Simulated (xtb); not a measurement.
xtb input (GFN1-xTB):

```bash
xtb mol.xyz --gfn 1 --sp --chrg 0 --uhf 1
```
mol.xyz:
```
10

C     -1.95801932     0.18285664     0.38525923
C     -0.69479984     0.60548378    -0.25057466
C      0.53306484    -0.12471395    -0.05151133
O      0.65649707    -1.12473274     0.63059536
O      1.58427789     0.42631052    -0.72147723
H     -2.35644705     0.97667557     1.02777498
H     -1.81268154    -0.71582245     0.98147414
H     -2.72983195    -0.00911014    -0.36896537
H     -0.66378600     1.48166985    -0.88476697
H      2.35507267    -0.12779394    -0.52750141
```

Output:

```
-----------------------------------------------------------
     |                   =====================                   |
     |                           x T B                           |
     |                   =====================                   |
     |                         S. Grimme                         |
     |          Mulliken Center for Theoretical Chemistry        |
     |                    University of Bonn                     |
      -----------------------------------------------------------

   xtb is free software: you can redistribute it and/or modify it under
   the terms of the GNU Lesser General Public License as published by
   the Free Software Foundation, either version 3 of the License, or
   (at your option) any later version.

   xtb is distributed in the hope that it will be useful,
   but WITHOUT ANY WARRANTY; without even the implied warranty of
   MERCHANTABILITY or FITNESS FOR A PARTICULAR PURPOSE.  See the
   GNU Lesser General Public License for more details.

   Cite this work as:
   * C. Bannwarth, E. Caldeweyher, S. Ehlert, A. Hansen, P. Pracht,
     J. Seibert, S. Spicher, S. Grimme, WIREs Comput. Mol. Sci., 2020, 11,
     e01493. DOI: 10.1002/wcms.1493

   for GFN2-xTB:
   * C. Bannwarth, S. Ehlert and S. Grimme., J. Chem. Theory Comput., 2019,
     15, 1652-1671. DOI: 10.1021/acs.jctc.8b01176
   for GFN1-xTB:
   * S. Grimme, C. Bannwarth, P. Shushkov, J. Chem. Theory Comput., 2017,
     13, 1989-2009. DOI: 10.1021/acs.jctc.7b00118
   for GFN0-xTB:
   * P. Pracht, E. Caldeweyher, S. Ehlert, S. Grimme, ChemRxiv, 2019, preprint.
     DOI: 10.26434/chemrxiv.8326202.v1
   for GFN-FF:
   * S. Spicher and S. Grimme, Angew. Chem. Int. Ed., 2020, 59, 15665-15673.
     DOI: 10.1002/anie.202004239

   for ALPB and GBSA implicit solvation:
   * S. Ehlert, M. Stahn, S. Spicher, S. Grimme, J. Chem. Theory Comput.,
     2021, 17, 4250-4261. DOI: 10.1021/acs.jctc.1c00471

   for ddCOSMO and CPCM-X implicit solvation:
   * M. Stahn, S. Ehlert, S. Grimme, J. Phys. Chem. A,
     2023, XX, XXXX-XXXX. DOI: 10.1021/acs.jpca.3c04382

   for DFT-D4:
   * E. Caldeweyher, C. Bannwarth and S. Grimme, J. Chem. Phys., 2017,
     147, 034112. DOI: 10.1063/1.4993215
   * E. Caldeweyher, S. Ehlert, A. Hansen, H. Neugebauer, S. Spicher,
     C. Bannwarth and S. Grimme, J. Chem. Phys., 2019, 150, 154122.
     DOI: 10.1063/1.5090222
   * E. Caldeweyher, J.-M. Mewes, S. Ehlert and S. Grimme, Phys. Chem. Chem. Phys.
     2020, 22, 8499-8512. DOI: 10.1039/D0CP00502A

   for sTDA-xTB:
   * S. Grimme and C. Bannwarth, J. Chem. Phys., 2016, 145, 054103.
     DOI: 10.1063/1.4959605

   in the mass-spec context:
   * V. Asgeirsson, C. Bauer and S. Grimme, Chem. Sci., 2017, 8, 4879.
[...]
 classical contributions        ...        0 min,  0.000 sec (  0.329%)
 integral evaluation            ...        0 min,  0.001 sec ( 22.140%)
 iterations                     ...        0 min,  0.002 sec ( 31.183%)
 molecular gradient             ...        0 min,  0.002 sec ( 40.946%)
 printout                       ...        0 min,  0.000 sec (  2.631%)

         :::::::::::::::::::::::::::::::::::::::::::::::::::::
         ::                     SUMMARY                     ::
         :::::::::::::::::::::::::::::::::::::::::::::::::::::
         :: total energy             -18.388267683038 Eh    ::
         :: gradient norm              0.012104594992 Eh/a0 ::
         :: HOMO-LUMO gap              4.957085437029 eV    ::
         ::.................................................::
         :: SCC energy               -18.558259119751 Eh    ::
         :: -> electrostatic           0.093688479284 Eh    ::
         :: repulsion energy           0.172651013596 Eh    ::
         :: dispersion energy         -0.002659576883 Eh    ::
         :: halogen bond corr.         0.000000000000 Eh    ::
         :: add. restraining           0.000000000000 Eh    ::
         :: total charge              -0.000000000000 e     ::
         :::::::::::::::::::::::::::::::::::::::::::::::::::::

           -------------------------------------------------
          |                Property Printout                |
           -------------------------------------------------

    * Orbital Energies and Occupations

         #    Occupation            Energy/Eh            Energy/eV
      -------------------------------------------------------------
         1        2.0000           -0.8176169             -22.2485
       ...           ...                  ...                  ...
         3        2.0000           -0.6989822             -19.0203
         4        2.0000           -0.6719760             -18.2854
         5        2.0000           -0.6356792             -17.2977
         6        2.0000           -0.6147253             -16.7275
         7        2.0000           -0.6119874             -16.6530
         8        2.0000           -0.6018943             -16.3784
         9        2.0000           -0.5520427             -15.0218
        10        2.0000           -0.5519626             -15.0197
        11        2.0000           -0.5356570             -14.5760
        12        2.0000           -0.5201240             -14.1533
        13        2.0000           -0.5158417             -14.0368
        14        2.0000           -0.4669233             -12.7056
        15        1.0000           -0.4003516             -10.8941 (HOMO)
        16                         -0.2181821              -5.9370 (LUMO)
Note: The following floating-point exceptions are signalling: IEEE_DENORMAL
normal termination of xtb
        17                         -0.1502960              -4.0898
        18                         -0.1190873              -3.2405
        19                         -0.1105821              -3.0091
        20                         -0.0868204              -2.3625
        21                         -0.0694099              -1.8887
        22                          0.1004590               2.7336
        23                          0.1773651               4.8263
        24                          0.2220687               6.0428
        25                          0.2270721               6.1789
        26                          0.2496537               6.7934
       ...                                ...                  ...
        30                          0.6997171              19.0403
      -------------------------------------------------------------
                  HL-Gap            0.1821695 Eh            4.9571 eV
             Fermi-level           -0.3714521 Eh          -10.1077 eV

  Mulliken/CM5 charges         n(s)   n(p)   n(d)
     1C    -0.06981 -0.21417   1.006  3.064  0.000
     2C    -0.02432 -0.07998   1.108  2.917  0.000
     3C     0.55464  0.60408   0.961  2.484  0.000
     4O    -0.54794 -0.59714   1.727  4.821  0.000
     5O    -0.52778 -0.72257   1.705  4.823  0.000
     6H     0.05997  0.11111   0.940  0.000  0.000
     7H     0.06308  0.11938   0.937  0.000  0.000
     8H     0.05960  0.11075   0.940  0.000  0.000
     9H     0.05674  0.11594   0.943  0.000  0.000
    10H     0.37582  0.55260   0.624  0.000  0.000

Wiberg/Mayer (AO) data.
largest (>0.10) Wiberg bond orders for each atom

 ---------------------------------------------------------------------------
     #   Z sym  total        # sym  WBO       # sym  WBO       # sym  WBO
 ---------------------------------------------------------------------------
     1   6 C    3.994 --     2 C    1.111     7 H    0.979     8 H    0.942
                             6 H    0.941
     2   6 C    3.517 --     3 C    1.182     1 C    1.111     9 H    0.977
                             4 O    0.128
     3   6 C    3.867 --     4 O    1.618     2 C    1.182     5 O    1.050
     4   8 O    1.928 --     3 C    1.618     2 C    0.128     5 O    0.124
     5   8 O    2.067 --     3 C    1.050    10 H    0.845     4 O    0.124
     6   1 H    1.003 --     1 C    0.941
     7   1 H    1.006 --     1 C    0.979
     8   1 H    1.003 --     1 C    0.942
     9   1 H    1.001 --     2 C    0.977
    10   1 H    0.877 --     5 O    0.845
 ---------------------------------------------------------------------------

Topologies differ in total number of bonds
Writing topology from bond orders to xtbtopo.mol

 dipole moment from electron density (au)
     X       Y       Z
  -0.4899   0.7153  -0.3796  total (Debye):    2.406

           -------------------------------------------------
          | TOTAL ENERGY              -18.388267683038 Eh   |
          | GRADIENT NORM               0.012104594992 Eh/α |
          | HOMO-LUMO GAP               4.957085437029 eV   |
           -------------------------------------------------

------------------------------------------------------------------------
------------------------------------------------------------------------
 total:
 SCF:
```
